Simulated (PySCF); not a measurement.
Simulated outer-valence photoelectron spectrum of `C=C=CBr`. Method: EOM-IP-CCSD/aug-cc-pVDZ in PySCF, restricted Hartree–Fock reference, frozen core, non-relativistic, gas phase, PBE0-D3(BJ)/def2-SVP geometry.

Each root has a Gaussian of 0.4 eV full width with its one-hole share as area; cross sections and vibrations are left out, and the highest printed point is 100.

| ionisation energy (eV) | intensity |
| --- | --- |
| 9.0 | 3 |
| 9.2 | 26 |
| 9.4 | 67 |
| 9.6 | 43 |
| 9.8 | 7 |
| 10.0 | 2 |
| 10.2 | 25 |
| 10.4 | 78 |
| 10.6 | 100 |
| 10.8 | 68 |
| 11.0 | 17 |
| 11.2 | 1 |
| 11.4 | 0 |
| 11.6 | 2 |
| 11.8 | 24 |
| 12.0 | 65 |
| 12.2 | 44 |
| 12.4 | 7 |
| 12.6 | 0 |
| 12.8 | 0 |
| 13.0 | 0 |
| 13.2 | 0 |
| 13.4 | 0 |
| 13.6 | 0 |
| 13.8 | 0 |
| 14.0 | 3 |
| 14.2 | 26 |
| 14.4 | 66 |
| 14.6 | 42 |
| 14.8 | 7 |
| 15.0 | 1 |
| 15.2 | 11 |
| 15.4 | 51 |
| 15.6 | 61 |
| 15.8 | 36 |
| 16.0 | 63 |
| 16.2 | 50 |
| 16.4 | 10 |
| 16.6 | 1 |
| 16.8 | 0 |
| 17.0 | 0 |
| 17.2 | 1 |
| 17.4 | 13 |
| 17.6 | 54 |
| 17.8 | 55 |
| 18.0 | 14 |
| 18.2 | 1 |

Question: Where are the maxima, and how many lines lie under the curve?

Answer: 7 maxima, at 9.4, 10.6, 12.0, 14.4, 15.5, 16.1 and 17.7 eV, from 8 lines. At this width some lines have no maximum of their own.

Question: List the lines with their holes.

Answer: 
```csv
E (eV),leading hole (HF orbital),area,Koopmans (eV)
9.44,HOMO,0.96,9.84
10.45,HOMO-1,0.96,10.74
10.71,HOMO-2,0.96,11.40
12.04,HOMO-3,0.94,12.88
14.44,HOMO-4,0.94,15.40
15.52,HOMO-5,0.92,17.00
16.07,HOMO-6,0.94,17.94
17.70,HOMO-7,0.90,19.79
```

The widest gap, 2.40 eV, lies between 12.04 and 14.44 eV. Only orbitals with −ε under 21 eV, eight at most, were ionised, so the high end of the curve may lack lines.

Cost: the PySCF run behind this (7 atoms in its input) took 2.8 min on one thread (processor not recorded).
